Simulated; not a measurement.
Reaction (formal exchange of groups at a C–Si bond): `C=C[Si](F)(F)Cl` + `FC(F)F` → `C=CC(F)(F)F` + `F[SiH](F)Cl`

Computed with an electronic-structure code on PBE0-D4/def2-TZVP structures; ΔE is electronic, products minus reactants. CCSD(T)/CBS adds triple-zeta CCSD(T) − MP2 to the extrapolated MP2 energy (def2 sets, frozen cores). This one scheme is used for every species. DFT in def2-TZVPP. Each species was taken in one conformer, which may not be the lowest.

```tsv
level	ΔE (kcal/mol)	difference from CCSD(T)/CBS
PBE-D4	7.5	0.3
BLYP-D4	8.0	0.8
B97M-V	6.9	-0.3
PBE0-D4	7.7	0.5
CAM-B3LYP-D4	6.7	-0.5
PBE-QIDH	7.5	0.3
r2SCANh	6.9	-0.3
BHLYP	6.8	-0.4
RPA@PBE/def2-TZVPP	6.8	-0.4
HF/def2-SVP	6.5	-0.7
MP2/def2-SVP	5.6	-1.6
CCSD(T)/def2-SVP	4.8	-2.4
HF/def2-TZVPP	7.0	-0.2
CCSD/def2-TZVPP	7.2	0.0
MP2/def2-QZVPP	7.9	0.7
SCS-MP2/def2-QZVPP	7.4	0.2
CCSD(T)/CBS	7.2	0
```

Largest T1 diagnostic among the species: 0.012.

At CCSD(T), def2-SVP lies −2.4 kcal/mol from the extrapolated value and def2-TZVPP +0.1 kcal/mol. The D4 term adds +1.1 kcal/mol with B3LYP and +0.6 kcal/mol with PBE0; it sums over pairs of atoms, weighted by their polarisabilities, and B3LYP, whose exchange is more repulsive, gets the larger term.

B3LYP here is the variant with VWN-RPA as its local correlation; programs differ in this.

CCSD(T)/CBS has its own doubt, a few kJ/mol and more with outer-core shells, so smaller differences from it don't rank the levels.

Wall-clock times of runs on species here (5 to 9 atoms): BLYP-D4/def2-TZVPP single point (4 runs), 0.6 to 2.5 s each; CCSD(T)/def2-SVP single point (4 runs), 0.5 to 5.5 s each; MP2/def2-QZVPP single point (3 runs), 15 to 20 s each; CCSD(T)/def2-TZVPP single point (4 runs), 4.3 s to 3 min each. They ran on 2 to 4 threads of Arm Neoverse V1 or Arm Neoverse V2 (where recorded). Some hosts were shared, so the times are rough. The program was a development build.
